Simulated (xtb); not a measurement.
xtb input (GFN-FF):

```bash
xtb mol.xyz --gfnff --opt tight --chrg 1 --uhf 0
```
mol.xyz:
```
7

N     -1.09895445     0.24210559     0.04933160
C      0.18292093     0.38685930    -0.06554635
O      1.06504916    -0.54321309    -0.00639096
H     -1.55012573    -0.65357977     0.20314888
H     -1.70318167     1.05336799    -0.01456906
H      0.59089722     1.37957484    -0.22917117
H      0.73717246    -1.44955323     0.13967593
```

Output:

```
           -------------------------------------------------
          |                Calculation Setup                |
           -------------------------------------------------

          ==================== Thresholds ====================
          CN  :   150.00000
          rep :   500.00000
          disp:  2500.00000
          HB1 :   250.00000
          HB2 :   450.00000

          Pauling EN used:
          Z : 1  EN :  2.20
          Z : 6  EN :  2.55
          Z : 7  EN :  3.04
          Z : 8  EN :  3.44
          electric field strengths (au): 0.000

           -------------------------------------------------
          |           Force Field Initialization            |
           -------------------------------------------------

          distances ...
          ----------------------------------------
          generating topology and atomic info file ...
          pair mat ...
          computing topology distances matrix with Floyd-Warshall algo ...
          making topology EEQ charges ...
          #fragments for EEQ constrain: 1
          ----------------------------------------
          generating topology and atomic info file ...
          pair mat ...
          computing topology distances matrix with Floyd-Warshall algo ...
          making topology EEQ charges ...
          #fragments for EEQ constrain: 1
          rings ...
          # BATM   16
          # H in HB   4
          doing iterative Hueckel for 1 subsystem(s) ...

  atom   neighbors  erfCN metchar sp-hybrid imet pi  qest     coordinates
    1  N       3    2.79   0.00         3    0    1  -0.175   -2.076723    0.457513    0.093223
    2  C       3    2.79   0.00         2    0    1   0.195    0.345670    0.731058   -0.123865
    3  O       2    1.92   0.00         3    0    1  -0.298    2.012651   -1.026524   -0.012077
    4  H       1    0.98   0.00         0    0    0   0.312   -2.929313   -1.235087    0.383896
    5  H       1    0.98   0.00         0    0    0   0.312   -3.218547    1.990577   -0.027532
    6  H       1    0.97   0.00         0    0    0   0.238    1.116634    2.607019   -0.433071
    7  H       1    0.97   0.01         0    0    0   0.416    1.393054   -2.739259    0.263949

          #atoms :   7
          #bonds :   6
          #angl  :   7
          #tors  :   8
          #nmol  :   1
          #optfrag :   1
           -------------------------------------------------
          |                   G F N - F F                   |
          |          A general generic force-field          |
          |                  Version 1.0.3                  |
           -------------------------------------------------
[...]
 single point calculation       ...        0 min,  0.000 sec ( 26.271%)
 optimization log               ...        0 min,  0.000 sec ( 16.237%)
 hessian update                 ...        0 min,  0.000 sec (  1.322%)
 rational function              ...        0 min,  0.000 sec ( 16.939%)

================
 final structure:
================
7
 xtb: 6.7.1 (edcfbbe)
N           -1.11475628679893        0.25815024857388        0.04835461625276
C            0.19163423174996        0.38265561359205       -0.06563090316092
O            1.10808798110088       -0.55831038952797       -0.00756919082886
H           -1.59639207176222       -0.61327370852618        0.20118381152916
H           -1.76619380781277        1.02700861214795       -0.00633910414865
H            0.62827394000724        1.38132328005878       -0.23218892462787
H            0.77312393351584       -1.46199202631851        0.13866856498437

 Bond Distances (Angstroems)
 ---------------------------
N1-C2=1.3173         N1-H4=1.0073         N1-H5=1.0092         C2-N1=1.3173         C2-O3=1.3148         C2-H6=1.1026
O3-C2=1.3148         O3-H7=0.9748         H4-N1=1.0073         H5-N1=1.0092         H6-C2=1.1026         H7-O3=0.9748
 C  H  Rav=1.1026 sigma=0.0000  Rmin=1.1026  Rmax=1.1026     1
 N  H  Rav=1.0083 sigma=0.0009  Rmin=1.0073  Rmax=1.0092     2
 N  C  Rav=1.3173 sigma=0.0000  Rmin=1.3173  Rmax=1.3173     1
 O  H  Rav=0.9748 sigma=0.0000  Rmin=0.9748  Rmax=0.9748     1
 O  C  Rav=1.3148 sigma=0.0000  Rmin=1.3148  Rmax=1.3148     1

 selected bond angles (degree)
 --------------------
H4-N1-C2=124.69                H5-N1-C2=124.30                H5-N1-H4=111.02                O3-C2-N1=128.30
H6-C2-N1=119.43                H6-C2-O3=112.26                H7-O3-C2=115.50

 selected dihedral angles (degree)
 ---------------------------------
O3-C2-N1-H4=  0.00            O3-C2-N1-H5=180.00            H6-C2-N1-H4=180.00            H6-C2-N1-H5=  0.00
H7-O3-C2-N1=  0.00            H7-O3-C2-H6=180.00
           -------------------------------------------------
          |                Final Singlepoint                |
           -------------------------------------------------
         :::::::::::::::::::::::::::::::::::::::::::::::::::::
         ::                     SUMMARY                     ::
         :::::::::::::::::::::::::::::::::::::::::::::::::::::
         :: total energy               0.315927106156 Eh    ::
         :: gradient norm              0.000139823616 Eh/a0 ::
         ::.................................................::
         :: bond energy               -1.103295947232 Eh    ::
         :: angle energy               0.008200475710 Eh    ::
         :: torsion energy             0.000000000000 Eh    ::
         :: repulsion energy           0.059650606059 Eh    ::
         :: electrostat energy         1.352609726750 Eh    ::
         :: dispersion energy         -0.001289714417 Eh    ::
         :: HB energy                  0.000000000000 Eh    ::
         :: XB energy                  0.000000000000 Eh    ::
         :: bonded atm energy          0.000051959286 Eh    ::
         :: external energy            0.000000000000 Eh    ::
         :: add. restraining           0.000000000000 Eh    ::
         :: total charge               1.000000000000 e     ::
         :::::::::::::::::::::::::::::::::::::::::::::::::::::

           -------------------------------------------------
          |                Property Printout                |
           -------------------------------------------------

molecular dipole:
                 x           y           z       tot (Debye)
 q only:       -1.262       0.041       0.089       3.218
           -------------------------------------------------
          |                Geometry Summary                 |
           -------------------------------------------------

      molecular mass/u    :       46.0486070
   center of mass at/Å    :        0.0529787      -0.0083632      -0.0028222
  moments of inertia/u·Å² :        0.7881748E+01   0.4958970E+02   0.5747144E+02
rotational constants/cm⁻¹ :        0.2138819E+01   0.3399422E+00   0.2933219E+00

 * 6 selected distances

     #   Z          #   Z                                           value/Å
     1   7 N        2   6 C                                       1.3172512 (max)
     2   6 C        3   8 O                                       1.3147912
     1   7 N        4   1 H                                       1.0073280
     1   7 N        5   1 H                                       1.0092104
     2   6 C        6   1 H                                       1.1026029
     3   8 O        7   1 H                                       0.9747959 (min)

 * 5 distinct bonds (by element types)

   Z      Z             #   av. dist./Å        max./Å        min./Å
   1 H    6 C           1     1.1026029     1.1026029     1.1026029
   1 H    7 N           2     1.0082692     1.0092104     1.0073280
Note: The following floating-point exceptions are signalling: IEEE_UNDERFLOW_FLAG IEEE_DENORMAL
normal termination of xtb
   6 C    7 N           1     1.3172512     1.3172512     1.3172512
   1 H    8 O           1     0.9747959     0.9747959     0.9747959
   6 C    8 O           1     1.3147912     1.3147912     1.3147912

optimized geometry written to: xtbopt.xyz

           -------------------------------------------------
          | TOTAL ENERGY                0.315927106156 Eh   |
          | GRADIENT NORM               0.000139823616 Eh/α |
           -------------------------------------------------
########################################################################
[WARNING] Runtime exception occurred
-1- gfnff_setup: Could not read topology file.
########################################################################

------------------------------------------------------------------------
------------------------------------------------------------------------
 total:
 SCF:
 ANC optimizer:
```
